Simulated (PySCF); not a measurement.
Several orderings of computed values.

Species are written as SMILES; each is one conformer at its optimised geometry, gas phase (atoms past krypton carry core potentials, spin–orbit coupling is left out); the electronic structure was computed with PySCF and density fitting.

Dipoles, sizes and rotational constants follow the conformer. The torsions of the flexible species, by atom-mapped SMILES:
- `[CH3:1][CH2:2][SiH2:3][O:4][SiH3:5]`: C1–C2–Si3–O4 59°, C2–Si3–O4–Si5 48°
- `[SiH3:1][O:2][BH:3][AsH2:4]`: Si1–O2–B3–As4 6°, H–As4–B3–O2 -42°, H–As4–B3–O2 -137°
- `[CH3:1][O:2][CH2:3][SiH2:4][SiH3:5]`: C1–O2–C3–Si4 178°, O2–C3–Si4–Si5 -45°
- `[CH3:1][C:2]#[C:3][CH2:4][SH:5]`: H–S5–C4–C3 58°
- `[CH3:1][CH2:2][CH2:3][C:4]1=[CH:5][CH2:6][CH2:7]1`: C1–C2–C3–C4 -63°, C2–C3–C4–C5 121°

The conformers of `Br[SiH]1CCOCC1` aren't listed.

(1) Rank by dipole moment, highest first (CAM-B3LYP/def2-SVPD at PBE0-D3(BJ)/def2-SVP geometries).
A. `CC[SiH2]O[SiH3]`
B. `N#[C][Au]<-[P](F)(F)F`
C. `C1=CCSC1`
D. `C1CC2(C1)CCC2`
E. `S1C=CCC1`
F. `[SiH3]OB[AsH2]`

(2) By how much do the two ends of that ranking differ?

(3) Rank by lowest singlet excitation, lowest first (TDDFT CAM-B3LYP/def2-SVPD at PBE0-D3(BJ)/def2-SVP geometries).
A. `C1=CCSC1`
B. `[H][Si]([H])(NC(C)C)NC(C)C`
C. `N#[C][Au]<-[P](F)(F)F`
D. `Br[SiH]1CCOCC1`
E. `C1=CSCC1`

(4) By how much do the two ends of that ranking differ?

(5) Rank by lowest triplet excitation (Tamm–Dancoff), highest first (TDA CAM-B3LYP/def2-SVPD at PBE0-D3(BJ)/def2-SVP geometries).
A. `C1=CSCC1`
B. `C1CC2(C1)CCC2`
C. `C1=CCSC1`
D. `[H][Si]([H])(NC(C)C)NC(C)C`
E. `CC[SiH2]O[SiH3]`

(6) Rank by vertical ionisation energy, highest first (ΔSCF CAM-B3LYP/def2-SVPD at PBE0-D3(BJ)/def2-SVP geometries).
A. `[SiH3]OB[AsH2]`
B. `CC[SiH2]O[SiH3]`
C. `N#[C][Au]<-[P](F)(F)F`
D. `COC[SiH2][SiH3]`
E. `CC#CCS`
F. `C1=CSCC1`

(7) Give the two extremes of that set in kJ/mol.

(8) Rank by HOMO–LUMO gap, highest first (CAM-B3LYP/def2-SVPD at PBE0-D3(BJ)/def2-SVP geometries).
A. `[SiH3][SiH2]COC`
B. `C1CC2(C1)CCC2`
C. `C1=CSCC1`
D. `[H][Si]([H])(NC(C)C)NC(C)C`

(9) By how much do the two ends of that ranking differ?

(10) Rank by smallest rotational constant, highest first (PBE0-D3(BJ)/def2-SVP).
A. `C1=CSCC1`
B. `C1=CCSC1`
C. `N#[C][Au]<-[P](F)(F)F`
D. `C1CC2(C1)CCC2`
E. `CC[SiH2]O[SiH3]`
F. `CCCC1=CCC1`
G. `[H][Si](C)(C)I`

(11) By how much do the two ends of that ranking differ?

## Answers

(1) B (6.73 D), C (1.83 D), E (1.66 D), F (1.29 D), A (1.09 D), D (0.02 D).

(2) By 6.71 D, between `N#[C][Au]<-[P](F)(F)F` and `C1CC2(C1)CCC2`.

(3) E (4.87 eV), A (5.19 eV), C (5.74 eV), B (6.15 eV), D (6.95 eV).

(4) By 2.08 eV, between `Br[SiH]1CCOCC1` and `C1=CSCC1`.

(5) B (7.76 eV), E (6.93 eV), D (5.93 eV), C (4.30 eV), A (3.59 eV).

(6) C (11.39 eV), B (10.28 eV), D (9.91 eV), A (9.30 eV), E (9.17 eV), F (8.03 eV).

(7) `C1=CSCC1`: 775 kJ/mol; `N#[C][Au]<-[P](F)(F)F`: 1099 kJ/mol.

(8) B (10.67 eV), A (10.25 eV), D (9.24 eV), C (8.36 eV).

(9) By 2.31 eV, between `C1CC2(C1)CCC2` and `C1=CSCC1`.

(10) A (2.944 GHz), B (2.883 GHz), D (2.011 GHz), F (1.527 GHz), E (1.368 GHz), G (1.226 GHz), C (0.624 GHz).

(11) By 2.320 GHz, between `C1=CSCC1` and `N#[C][Au]<-[P](F)(F)F`.

Wall time of the runs: PBE0-D3(BJ)/def2-SVP geometry optimisation (7 runs, 7 to 19 atoms), 13 s to 3 min each; TDDFT CAM-B3LYP/def2-SVPD (10 runs, 7 to 27 atoms), 30 s to 5.2 min each. They ran on one thread of various Arm Neoverse and Intel Xeon processors (where recorded). This isn't a like-for-like benchmark. Some hosts were shared, so the times are rough.
